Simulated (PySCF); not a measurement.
Two species compared at the same levels of theory.

First species: C₉H₁₂N₂.
SMILES: `CC1=C[C@H](C#N)C(N(C)C)=C1`

Second species: C9H8N2.
SMILES with atom numbers: `[CH3:1]/[N:2]=[CH:3]/[c:4]1[cH:5][cH:6][cH:7][c:8]([C:9]#[N:10])[cH:11]1` (hydrogens: H12, H13, H14 on C1; H15 on C3; H16 on C5; H17 on C6; H18 on C7; H19 on C11)

Levels: PBE0/pcSseg-1 for dipole moment, HOMO energy, LUMO energy and HOMO–LUMO gap; GFN2-xTB for rotational constant A and rotational constant C. Geometries: GFN2-xTB. Each structure is a single optimised conformer of the isolated species, non-relativistic unless stated; the electronic structure was computed with PySCF and density fitting.

The conformers computed, where there is a choice (atom-mapped SMILES and torsion angles):
- `[CH3:1][C:2]1=[CH:3][C@H:4]([C:5]#[N:6])[C:7]([N:8]([CH3:9])[CH3:10])=[CH:11]1`: C4–C7–N8–C9 -19°
- `[CH3:1]/[N:2]=[CH:3]/[c:4]1[cH:5][cH:6][cH:7][c:8]([C:9]#[N:10])[cH:11]1`: N2–C3–C4–C5 0°

| property | column X | column Y |
| --- | --- | --- |
| dipole moment | 4.20 D | 4.00 D |
| HOMO energy | -7.54 eV | -5.42 eV |
| LUMO energy | -1.97 eV | -0.44 eV |
| HOMO–LUMO gap | 5.57 eV | 4.98 eV |
| rotational constant A | 2.820 GHz | 1.521 GHz |
| rotational constant C | 0.476 GHz | 0.646 GHz |

Problem. Which column belongs to which species?

Solution. Column X is the second species and column Y the first. The first has 23 atoms and 80 electrons, the second 19 and 76.

Problem. How does each property change from the first species to the second?

Solution. dipole moment +0.20 D; HOMO energy -2.12 eV; LUMO energy -1.53 eV; HOMO–LUMO gap +0.59 eV; rotational constant A +1.299 GHz; rotational constant C -0.170 GHz.

On the first: The dipole matches unit charges of opposite sign 0.83 Å apart (1 e·Å = 4.8032 D). A dipole of 4.00 D is allowed in C1, and pure rotational transitions are dipole-allowed.

On the second: A dipole of 4.20 D is allowed in Cs, and pure rotational transitions are dipole-allowed. The dipole equals about 14.0 × 10⁻³⁰ C·m (1 D = 3.33564 × 10⁻³⁰ C·m).

Of two timed runs behind this (PBE0/pcSseg-1 NMR shielding; inputs of 19 to 23 atoms), the shorter took 60 s of wall time and the longer 72 s, on one thread of Arm Neoverse V1 (where recorded). Some hosts were shared with other jobs.
